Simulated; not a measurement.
Reactions of `[SiH3][CH2][GeH2][SH]`.

Gas-phase electronic energies from the program, PBE0-D4/def2-TZVP geometries. CCSD(T)/CBS is the MP2 limit (def2-TZVPP, def2-QZVPP) plus CCSD(T) − MP2 in def2-TZVPP, frozen cores. This one scheme is used for every species, atoms too. Functionals use def2-TZVPP. No spin–orbit coupling; open shells (•) take unrestricted orbitals. Spin–orbit coupling would lower the free atoms: a little for C, S, Si; clearly for Ge. Bonds to Ge are less sure, by a few kJ/mol each and by 10 to 20 or more in all where they break to atoms, as the def2 sets lack core-valence functions. Scalar relativity is left out up to krypton. One conformer a species, not always the lowest.

```csv
reaction,B2PLYP (eV),CCSD(T)/CBS(def2) (eV)
`[SiH3][CH2][GeH2][SH]` → C• + Ge• + 8 H• + S• + Si•,37.98,38.74
`[SiH3][CH2][GeH2][SH]` → `C[SiH2][GeH2][SH]`,-0.27,-0.23
`[SiH3][CH2][GeH2][SH]` → `C[S][GeH2][SiH3]`,0.30,0.34
`[SiH3][CH2][GeH2][SH]` → `[CH3][GeH2][SH]` + `[SiH2]`,2.38,2.49
`[SiH3][CH2][GeH2][SH]` + NH₃ → `[NH2][GeH2][CH2][SiH3]` + H₂S,0.47,0.49
`[SiH3][CH2][GeH2][SH]` + H–F → `[F][GeH2][CH2][SiH3]` + H₂S,-0.24,-0.10
`[SiH3][CH2][GeH2][SH]` + `CN[SiH2]Cl` → `CN([SiH3])[SiH2]Cl` + `[CH3][GeH2][SH]`,-0.52,-0.50
`[SiH3][CH2][GeH2][SH]` + PH₃ → `[PH2][GeH2][SH]` + `C[SiH3]`,-0.38,-0.31
`[SiH3][CH2][GeH2][SH]` + H₂ → `[CH3][GeH2][SH]` + SiH₄,-0.29,-0.17
`[SiH3][CH2][GeH2][SH]` + H–F → `[F][GeH2][SH]` + `C[SiH3]`,-0.84,-0.62
```

Largest T1 diagnostic: 0.014, for `[SiH2]`.

Wall times of runs on species here (2 to 13 atoms): PBE0-D4/def2-TZVPP single point (18 runs), 0.05 to 5.5 s each; PBE0-D4/def2-TZVP vibrational analysis (13 runs), 0.15 s to 2.5 min each; PBE0-D4/def2-TZVP relaxation (18 runs), 0.15 to 48 s each; MP2/def2-QZVPP single point (9 runs), 11 to 37 s each. They ran on 2 to 4 threads of various AMD EPYC, Arm Neoverse and Intel Xeon processors (where recorded). Some hosts were shared with other jobs. The program was a development build.
